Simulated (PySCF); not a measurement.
# The 40-electron isoelectronic series, spin-free X2C

All values are computed (PySCF 2.14, energy differences of UHF-based or UKS calculations, no spin-orbit coupling). Each ion has its own even-tempered basis scaled to its charge (19s14p9d4f3g for the first); frozen: [Ar] 3d10. Ionisation energies in eV.

```json
{"ion": "Re³⁵⁺", "configuration": "[Kr] 4d4 (5D)", "UHF": "1521.3", "MP2 (outer shells)": "1521.6", "NIST (with spin-orbit, Breit and QED)": "1530 ± 5 (t)"}
{"ion": "Ir³⁷⁺", "configuration": "[Kr] 4d4 (5D)", "UHF": "1674.0", "MP2 (outer shells)": "n/a", "NIST (with spin-orbit, Breit and QED)": "1684 ± 4 (t)"}
{"ion": "Po⁴⁴⁺", "configuration": "[Kr] 4d4 (5D)", "UHF": "2264.0", "MP2 (outer shells)": "2264.1", "NIST (with spin-orbit, Breit and QED)": "2281 ± 4 (t)"}
{"ion": "At⁴⁵⁺", "configuration": "[Kr] 4d4 (5D)", "UHF": "2355.3", "MP2 (outer shells)": "n/a", "NIST (with spin-orbit, Breit and QED)": "2373 ± 4 (t)"}
{"ion": "Rn⁴⁶⁺", "configuration": "[Kr] 4d4 (5D)", "UHF": "2448.5", "MP2 (outer shells)": "2448.6", "NIST (with spin-orbit, Breit and QED)": "2467 ± 4 (t)"}
{"ion": "Fr⁴⁷⁺", "configuration": "[Kr] 4d4 (5D)", "UHF": "2543.4", "MP2 (outer shells)": "2543.5", "NIST (with spin-orbit, Breit and QED)": "2564 ± 4 (t)"}
{"ion": "Ra⁴⁸⁺", "configuration": "[Kr] 4d4 (5D)", "UHF": "2640.3", "MP2 (outer shells)": "2640.3", "NIST (with spin-orbit, Breit and QED)": "2662 ± 4 (t)"}
{"ion": "Ac⁴⁹⁺", "configuration": "[Kr] 4d4 (5D)", "UHF": "2738.8", "MP2 (outer shells)": "2738.9", "NIST (with spin-orbit, Breit and QED)": "2762 ± 4 (t)"}
{"ion": "Th⁵⁰⁺", "configuration": "[Kr] 4d4 (5D)", "UHF": "2839.0", "MP2 (outer shells)": "2839.1", "NIST (with spin-orbit, Breit and QED)": "2864 ± 4 (t)"}
{"ion": "Pa⁵¹⁺", "configuration": "[Kr] 4d4 (5D)", "UHF": "2941.2", "MP2 (outer shells)": "2941.3", "NIST (with spin-orbit, Breit and QED)": "2968 ± 4 (t)"}
```

Each ion has its own basis, so a series isn't perfectly smooth.

NIST values marked (s) are semi-empirical, (t) theoretical. Open shells are high-spin determinants of the terms that Hund's rules give; for the heavier ions, far from LS coupling, these are not the ground levels.

Spin-orbit coupling of the open shells is absent from the calculated values and included in NIST's; it grows fast with Z.
